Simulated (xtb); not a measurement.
Al(vinyl)(OH)2 (C₂H₅AlO₂), SMILES C=[CH][Al]([OH])[OH]. All values are semi-empirical tight-binding results from xtb (GFN2-xTB unless named), good for trends rather than for accurate numbers. The structure is a stationary point at GFN2-xTB. The structure was generated by enumeration; whether it is a known compound was not checked. One conformer was computed; it need not be the lowest.

For metal compounds this method's bond lengths and energies can be far off.

| Property | Result |
|---|---|
| point group as xtb finds it | Cs |
| orbital gap | 4.47 eV |
| zero-point energy | 41.5 kcal/mol |
| G − E(el) at 298.15 K (modified RRHO) | 21.7 kcal/mol |
